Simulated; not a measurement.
W(NH)2(CH2SiH3)2 (C₂H₁₂N₂Si₂W). Total charge 0; triplet. Geometry r2SCAN-D4/def2-SVP, that of the neutral singlet.

Cartesian coordinates in Å:
```
W 0.070 0.107 0.192
N -0.111 -0.849 1.661
H -0.033 -1.002 2.664
N 0.752 1.709 0.456
H 1.133 2.453 1.038
C -1.867 0.372 -0.623
Si -3.160 1.237 0.436
H -1.744 0.944 -1.565
H -2.245 -0.640 -0.871
H -3.417 0.458 1.684
H -2.702 2.608 0.813
H -4.459 1.373 -0.299
C 1.401 -0.945 -1.076
Si 3.130 -1.311 -0.431
H 0.910 -1.911 -1.314
H 1.491 -0.354 -2.010
H 3.839 -0.046 -0.071
H 3.060 -2.182 0.780
H 3.954 -2.021 -1.463
```

In the def2 sets W takes a core potential; there is no spin–orbit coupling. At PBE0-D4/def2-TZVP a singlet of charge 0 lies 3.77 eV below the triplet at the same geometry.

(1) Estimate the α-spin orbital energies around the gap (eV) with PBE-D4/def2-TZVP, r2SCAN-D4/def2-TZVP, PBE0-D4/def2-TZVP.

Answers

(1) 
```json
{"orbital": "HOMO−5", "PBE-D4/def2-TZVP": "-7.75", "r2SCAN-D4/def2-TZVP": "-8.08", "PBE0-D4/def2-TZVP": "-9.10"}
{"orbital": "HOMO−4", "PBE-D4/def2-TZVP": "-7.68", "r2SCAN-D4/def2-TZVP": "-8.01", "PBE0-D4/def2-TZVP": "-9.06"}
{"orbital": "HOMO−3", "PBE-D4/def2-TZVP": "-7.12", "r2SCAN-D4/def2-TZVP": "-7.46", "PBE0-D4/def2-TZVP": "-8.52"}
{"orbital": "HOMO−2", "PBE-D4/def2-TZVP": "-6.70", "r2SCAN-D4/def2-TZVP": "-7.08", "PBE0-D4/def2-TZVP": "-8.30"}
{"orbital": "HOMO−1", "PBE-D4/def2-TZVP": "-6.57", "r2SCAN-D4/def2-TZVP": "-6.90", "PBE0-D4/def2-TZVP": "-7.89"}
{"orbital": "HOMO", "PBE-D4/def2-TZVP": "-2.43", "r2SCAN-D4/def2-TZVP": "-2.68", "PBE0-D4/def2-TZVP": "-3.64"}
{"orbital": "LUMO", "PBE-D4/def2-TZVP": "-1.52", "r2SCAN-D4/def2-TZVP": "-1.41", "PBE0-D4/def2-TZVP": "-0.58"}
{"orbital": "LUMO+1", "PBE-D4/def2-TZVP": "-0.83", "r2SCAN-D4/def2-TZVP": "-0.60", "PBE0-D4/def2-TZVP": "0.04"}
{"orbital": "LUMO+2", "PBE-D4/def2-TZVP": "-0.65", "r2SCAN-D4/def2-TZVP": "-0.39", "PBE0-D4/def2-TZVP": "0.10"}
{"orbital": "LUMO+3", "PBE-D4/def2-TZVP": "-0.54", "r2SCAN-D4/def2-TZVP": "-0.13", "PBE0-D4/def2-TZVP": "0.29"}
{"orbital": "LUMO+4", "PBE-D4/def2-TZVP": "-0.25", "r2SCAN-D4/def2-TZVP": "0.00", "PBE0-D4/def2-TZVP": "0.60"}
{"orbital": "LUMO+5", "PBE-D4/def2-TZVP": "0.17", "r2SCAN-D4/def2-TZVP": "0.61", "PBE0-D4/def2-TZVP": "1.01"}
{"orbital": "β HOMO", "PBE-D4/def2-TZVP": "-6.44", "r2SCAN-D4/def2-TZVP": "-6.72", "PBE0-D4/def2-TZVP": "-7.83"}
{"orbital": "β LUMO", "PBE-D4/def2-TZVP": "-5.99", "r2SCAN-D4/def2-TZVP": "-5.99", "PBE0-D4/def2-TZVP": "-5.48"}
```

Wall time of the runs with 19 atoms in the input: PBE-D4/def2-TZVP single point, 14 s; r2SCAN-D4/def2-TZVP single point, 30 s; PBE0-D4/def2-TZVP single point, 2.2 min. They ran on 4 threads of Arm Neoverse V1. Launch command: `dft run in.yaml --threads 4 --pin off --events-out ev --progress --plain --max-ram 4787MiB`. This isn't a like-for-like benchmark. The hosts were shared with other jobs. The program was a development build.
